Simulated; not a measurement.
Results of a calculation; reference values are marked as such.
Species: U3.4+. Configuration: [Kr] 4d(3/2: 4, 5/2: 5.6) 4f14 5s2 5p6 5d10 5f3 6s2 6p6 (fractional occupations, a model configuration). Level of theory: Dirac Kohn-Sham, PBE, spin-unpolarised, spherical densities, point nucleus; open shells fill j = l - 1/2 first (a radial shooting solver on a logarithmic mesh with Libxc functionals).

Spin-orbit splittings of the eigenvalues, e(l+1/2) - e(l-1/2), with zeta = 2 splitting/(2l+1) and mean radii in bohr:

| shell | occ. | splitting (eV) | zeta (eV) | <r> j=l-1/2 | <r> j=l+1/2 |
|---|---|---|---|---|---|
| 2p | 6 | 3830 | 2553 | 0.04576 | 0.05599 |
| 3p | 6 | 882.7 | 588.5 | 0.1382 | 0.1566 |
| 3d | 10 | 179.0 | 71.61 | 0.1350 | 0.1405 |
| 4p | 6 | 230.7 | 153.8 | 0.3180 | 0.3543 |
| 4d | 9.6 | 42.47 | 16.99 | 0.3510 | 0.3618 |
| 4f | 14 | 11.10 | 3.171 | 0.3507 | 0.3561 |
| 5p | 6 | 55.07 | 36.71 | 0.6917 | 0.7700 |
| 5d | 10 | 8.226 | 3.291 | 0.8610 | 0.8886 |
| 5f | 3 | 0.9588 | 0.2739 | 1.338 | 1.368 |
| 6p | 6 | 9.542 | 6.361 | 1.608 | 1.812 |

Timing: the calculation behind this took 0.28 s of wall time on one thread (processor not recorded).
